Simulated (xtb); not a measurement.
xtb was given this input for a lone Sb atom. It sets one unpaired electron (a doublet), not the three of the atom's quartet ground state, and the run spread the three p electrons evenly over the three p orbitals:
```
$ xtb mol.xyz --gfn 1 --chrg 0 --uhf 1 --json

# file mol.xyz
1

Sb     0.00000000     0.00000000     0.00000000
```

Q: Give the total energy at the level GFN1-xTB run with xtb.

A: -2.352245 Ha
